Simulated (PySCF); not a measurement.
Species: [Ta(CO)6]-, C₆O₆Ta (charge -1 and singlet state).
Bonds: Ta1–C2, Ta1–C4, Ta1–C6, Ta1–C8, Ta1–C10, Ta1–C12, C2–O3, C4–O5, C6–O7, C8–O9, C10–O11, C12–O13.

Method: PBE0-D3(BJ)/def2-SVP geometry optimisation, gas phase, def2 core potentials past Kr in PySCF 2.14.0; density fitting, grid level 1; the optimiser is geomeTRIC in internal coordinates, started from a GFN2-xTB structure with every atom displaced at random (about 0.03 Å).

Step 0: E = -20023.5980 eV
```
atom  x, y, z in Å  |  force x, y, z in eV/Å
Ta1     0.0656   -0.0787    0.0133   -1.787   4.773  -1.219
C2     -0.0309   -0.0166    2.0110    0.061  -0.520  -0.157
O3     -0.0952   -0.0084    3.1398   -0.161   0.240   3.251
C4      0.1132    0.0108   -2.0260   -0.651  -0.675  -3.768
O5      0.0081   -0.0092   -3.1955    0.437   0.321   1.717
C6      2.0094    0.0215   -0.0057    6.923  -0.638   0.358
O7      3.1982    0.0083   -0.0049   -2.479   0.370  -0.127
C8     -1.9656    0.0071   -0.0208   -6.303  -0.681   0.534
O9     -3.1659    0.0042    0.0493    4.047   0.296  -0.434
C10    -0.0160    2.0070    0.0341    0.132   0.668  -0.095
O11    -0.0469    3.1539    0.0326   -0.084   0.729   0.063
C12     0.0292   -2.0158    0.0207    0.111  -0.602  -0.107
O13    -0.0726   -3.1363   -0.0257   -0.246  -4.281  -0.015
```

**Question.** Estimate the geometry and energy of step 1. (The exact step hangs on the optimiser's Hessian estimate; all steps are aligned on step 0, rigid shifts and turns removed.)

**Answer.** E = -20025.0021 eV, largest force 2.223 eV/Å
```
atom  x, y, z in Å  |  force x, y, z in eV/Å
Ta1     0.0479   -0.0521    0.0001   -0.361   1.649  -0.231
C2      0.0029   -0.0235    2.0926   -0.086  -0.235   0.012
O3     -0.0291   -0.0118    3.2427    0.016   0.094   0.693
C4      0.0549    0.0207   -2.1040   -0.336  -0.392  -1.022
O5     -0.0405    0.0231   -3.2613    0.231   0.161   0.494
C6      2.1170    0.0158    0.0388    2.194  -0.342   0.097
O7      3.2860    0.0204    0.0584   -1.119   0.160  -0.039
C8     -2.0531    0.0127   -0.0531   -1.757  -0.374   0.308
O9     -3.2208    0.0302   -0.0179    1.195   0.128  -0.185
C10    -0.0269    2.0794    0.0117    0.148  -0.137  -0.049
O11    -0.0601    3.2311    0.0120   -0.062   0.297   0.034
C12     0.0182   -2.1249    0.0144   -0.116  -0.309  -0.201
O13    -0.0657   -3.2732   -0.0121    0.052  -0.702   0.089
```

The energy changes by -1.4041 eV. The first-order estimate −F·Δx gives -2.3348 eV and the mean of the old and new forces, exact on a quadratic surface, -1.4494 eV. The step makes an angle of 62° with the force vector and moves no atom by more than 0.138 Å.

What follows is the cost of the whole optimisation. Hardware: an Arm Neoverse V1 with one thread, no GPU, shared host. Cost: 5.1 min, 0.94 GiB resident at most.
